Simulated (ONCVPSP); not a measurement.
Before and after: ONCV potential for americium

```
Element                 : Am (Z = 95)
Generator               : ONCVPSP 4.0.1
Type                    : optimised norm-conserving Vanderbilt (ONCV)
Functional              : PBE
Relativity              : scalar-relativistic
Frozen core             : [Xe] 4f14 5d10 6s2
Valence charge          : 15
Reference configuration : 5f7 6p6 7s2
Partial waves           : 7s: rc 3.15 bohr, ncon 3, nbas 7, qcut 1.7 1/bohr, 1 projector; 6p: rc 2.70 bohr, ncon 4, nbas 7, qcut 5.5 1/bohr, 2 projectors, debl 0.5 Ha; d scattering state at 0.27 Ha: rc 3.15 bohr, ncon 4, nbas 7, qcut 3.5 1/bohr, 3 projectors, debl 3.3 Ha; 5f: rc 1.75 bohr, ncon 4, nbas 9, qcut 8.4 1/bohr, 3 projectors, debl 0.4 Ha
Local potential         : polynomial inside 1.45 bohr (lpopt 5, dvloc0 0 Ha)
Core correction         : Teter function, fcfact 5.75, rcfact 1.65
```

In the p channel the program set the typed energies aside and used -0.840, 0.250 Ha. In the d channel the program set the typed energies aside and used 0.050, 3.350, 6.650 Ha.

All-electron outer shells of the reference configuration (PBE, scalar-relativistic, ld1.x):

```csv
shell,level (eV),outermost node (bohr),outermost maximum (bohr)
6p,-22.86,0.83,1.52
7s,-3.88,1.66,3.43
5f,-2.53,0.41,0.96
```

Change: s: qcut 1.3; p: qcut 4.3; d: qcut 2.7; f: qcut 6.5.

Cutoffs: the cutoffs (Ha) at which the residual kinetic energy of the hardest occupied pseudo-wave falls to 1 and 0.1 mHa per electron; they do not see the model core or the augmentation charge, which bear on the density cutoff. Errors are all-electron minus pseudo energies relative to the spin-unpolarised reference configuration.

Predict the effect on cutoff, ghosts and configuration errors.

The potential gets harder (33 Ha and 55 Ha → 108 Ha and 134 Ha); the bound ghosts move from s to f, s; of the 3 tests that both files solve, the error grows in 0 and shrinks in 3 by more than 15 % and 0.3 meV (median size 10.0 → 8.2 meV).

| quantity | base | changed |
| --- | --- | --- |
| cutoff, loose | 33 Ha | 108 Ha |
| cutoff, tight | 55 Ha | 134 Ha |
| loose cutoff by channel | s 2.2 Ha, p 5.4 Ha, f 33 Ha | s 7.2 Ha, p 5.4 Ha, f 108 Ha |
| bound ghosts | s | s, f |
| GHOST(+) flags under 300 eV | f at 172.0 eV, d at 281.3 eV | p at 63.3 eV, d at 271.3 eV |
| tests with a reliable result | 3 of 4 | 3 of 4 |
| error for 5f7 6p6 7s1, meV [ΔE 6.39 eV] | -10 | -8.2 |
| error for 5f7 6p6 7s0, meV [ΔE 18.27 eV] | -49 | -39 |
| error for 5f7 6p6 6d1 7s1, meV [ΔE 2.72 eV] | -5.9 | -0.9 |
| s: phases at 3.19 bohr within 0.05 rad from the reference energy up to (Ha; the scan ends near 5) | 1.4 | 1.4 |
| p: phases at 2.73 bohr within 0.05 rad from the reference energy up to (Ha; the scan ends near 5) | 2.5 | 2.1 |
| d: phases at 3.19 bohr within 0.05 rad from the reference energy up to (Ha; the scan ends near 5) | to the end of the scan | to the end of the scan |
| f: phases at 1.78 bohr within 0.05 rad from the reference energy up to (Ha; the scan ends near 5) | to the end of the scan | to the end of the scan |
| rms error of d²Exc/dni dnj with the model core, mHa | 2.11 | 2.12 |

 A true bound ghost makes a file unfit for plane-wave use even where its test errors are small: the radial tests pick states by their node count and pass the ghost by.

The phases are scanned on a grid, which can step over a narrow ghost, so a range of agreement may be shorter than given.

Time and hardware: of two timed runs behind this, the shorter needed 9.8 s of wall time and the longer 11 s, on one thread (processor not recorded).
